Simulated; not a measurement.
All-electron atom: Np43+ in [Kr] 4d10 4f4.

Method: scalar-relativistic Kohn-Sham, LDA (Slater exchange, VWN5 correlation), spin-polarised, spherical densities, finite nucleus; open shells are filled with parallel spins first (spin-orbit coupling, left out, can overturn this in heavy ions); Fermi nuclear charge, rms radius 5.7436 fm; computed with a radial shooting solver on a logarithmic mesh with Libxc functionals.

Energy parts (hartree):
part                       energy
total                 -27603.2149
kinetic                32745.5372
electron-nucleus      -66578.1533
Hartree                 6620.8811
exchange-correlation    -391.4800

Orbitals (lengths in bohr, moments of r in powers of bohr):
orbital	occ.	eigenvalue (hartree)	<r>	<1/r>
1s down	1	-4437.999	0.01345	124.9
1s up	1	-4437.998	0.01345	124.9
2s up	1	-887.7918	0.05643	29.45
2s down	1	-887.7763	0.05643	29.45
2p up	3	-747.1541	0.05270	24.48
2p down	3	-747.1402	0.05269	24.49
3s up	1	-274.1994	0.1450	10.90
3s down	1	-273.9469	0.1449	10.91
3p up	3	-235.1182	0.1491	9.510
3p down	3	-234.8531	0.1490	9.517
3d up	5	-201.9217	0.1355	8.809
3d down	5	-201.7116	0.1354	8.816
4s up	1	-113.9868	0.3011	5.017
4s down	1	-113.6472	0.3013	5.010
4p up	3	-100.3451	0.3191	4.473
4p down	3	-100.0303	0.3194	4.466
4d up	5	-87.37878	0.3214	4.127
4d down	5	-87.06606	0.3219	4.119
4f up	4	-74.88465	0.2996	3.858
4f down	0	-74.51559	0.3002	3.852

The highest occupied level is 4f up at -2037.7 eV. Summed over all electrons, <r^2> = 2.934 bohr^2, which gives a Langevin (diamagnetic) susceptibility term of -2.32 x 10^-6 cm^3/mol. For comparison, the ionisation energy in NIST's Atomic Spectra Database is 2070 eV (theoretical). In exact Kohn-Sham theory the highest level is minus the ionisation energy; the functional's error, spin-orbit coupling or QED terms that a run lacks, the filling of open shells and the uncertainty of a tabulated value can all part the two. The electron density at the nucleus is 7.423e+06 e/bohr^3 (large components only). The density falls to 0.001 e/bohr^3 at r = 0.94 bohr. The spin density at the nucleus is -87.9 e/bohr^3 (1s 0.0, 2s -27.0, 3s -165.2, 4s 104.4).

Cost: the run behind this needed 0.21 s of wall time on one thread (processor not recorded).
